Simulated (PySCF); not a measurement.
Ga(F)(Cl)2(SH2) (Cl₂FGaH₂S), SMILES S.[Cl][Ga]([F])[Cl] (of its parts, which are bonded in the computed structure), neutral, multiplicity 1.

The structure is a stationary point at B3LYP-D3(BJ)/def2-SVP. A frequency run showed that this geometry is not a minimum. The structure was generated by enumeration; whether it is a known compound was not checked.

Level of theory: PySCF with ωB97X/def2-TZVP.

Isolated molecule, no solvent.

Estimate the frontier levels, gap, dipole moment and polarisability. (An estimate is asked for; the answer gives what the named calculation found.)


```json
{
  "highest_occupied_level": "-11.46 eV",
  "lowest_empty_level": "0.97 eV",
  "orbital_gap": "12.43 eV",
  "dipole_moment": "4.57 D",
  "quadrupole, principal values (traceless, Buckingham form, about the centre of nuclear charge)": "-9.07, -4.46, 13.53 D·Å",
  "mean_static_polarisability": "68.4 bohr³ (10.14 Å³)",
  "polarisability_principal_values": "57.1, 72.3, 75.9 bohr³"
}
```
